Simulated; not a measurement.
`C#C/C=C/C` + `O[SiH2][GeH3]` → `CO[SiH2][GeH3]` + `C#CC=C` at 400 K and 1 bar (substitution at a C–C bond).

Gas-phase electronic energies from the program, PBE0-D4/def2-TZVP geometries. CCSD(T)/CBS is the MP2 limit (def2-TZVPP, def2-QZVPP) plus CCSD(T) − MP2 in def2-TZVPP, frozen cores. For Ge outer-core shells are correlated without core-valence functions, which leaves a few kJ/mol of doubt a bond. Scalar relativity is left out up to krypton. Each species was taken in one conformer, which may not be the lowest.

| species | CCSD(T)/CBS energy (Eh) | H − E (kJ/mol) | S (J/(mol·K)) |
| --- | --- | --- | --- |
| `C#C/C=C/C` | -193.78897 | 263.3 | 340.7 |
| `O[SiH2][GeH3]` | -2444.00682 | 172.7 | 366.2 |
| `CO[SiH2][GeH3]` | -2483.24690 | 253.9 | 414.1 |
| `C#CC=C` | -154.52327 | 183.1 | 299.9 |

H − E and S are ideal-gas, rigid-rotor, harmonic terms from PBE0-D4/def2-TZVP, for one conformer and one mirror image of each species. 1 Eh = 2625.50 kJ/mol, R = 8.31446 J/(mol·K).

Q: By hand: ΔE, ΔH, ΔS and ΔG.

A: ΔE = (-2483.24690) + (-154.52327) − (-193.78897) − (-2444.00682) = 0.02562 Eh = 67.3 kJ/mol. Δ(H − E) = 253.9 + 183.1 − 263.3 − 172.7 = 1.0, so ΔH = 68.3 kJ/mol. ΔS = 414.1 + 299.9 − 340.7 − 366.2 = 7.1 J/(mol·K). ΔG = 68.3 − 400 × (7.1)/1000 = 65.5 kJ/mol.

Q: By hand: the equilibrium constant, and the temperature at which ΔG would vanish if ΔH and ΔS stayed fixed.

A: log₁₀ K = −ΔG/(RT ln 10) = -8.6. ΔG = 0 at ΔH/ΔS = 9620 K, far beyond where these terms or the molecules hold.

The number of gas molecules stays the same, so ΔS is small and ΔH decides. A doubt of 5 kJ/mol in ΔE shifts log₁₀ K by 0.7 here. Other conformers and mirror images would add mixing entropy, several J/(mol·K) or more a flexible species. Modes under 60 cm⁻¹, often nearly free rotors, make the harmonic entropy too high. These are equilibria of isolated gas molecules and say nothing of rates. Largest T1 diagnostic: 0.012 (customary marks: 0.02 for closed shells, 0.045 for open ones).

Wall-clock times of runs on species here (8 to 12 atoms): PBE0-D4/def2-TZVPP single point (4 runs), 0.9 to 7 s each; MP2/def2-QZVPP single point (4 runs), 8 to 38 s each; PBE0-D4/def2-TZVP relaxation (4 runs), 6.5 to 44 s each; PBE0-D4/def2-TZVP vibrational analysis (4 runs), 33 s to 3.3 min each; CCSD(T)/def2-TZVPP single point (4 runs), 16 s to 3.8 min each. They ran on 2 to 4 threads of various AMD EPYC and Arm Neoverse processors (where recorded). Some hosts were shared, and the program was a development build.
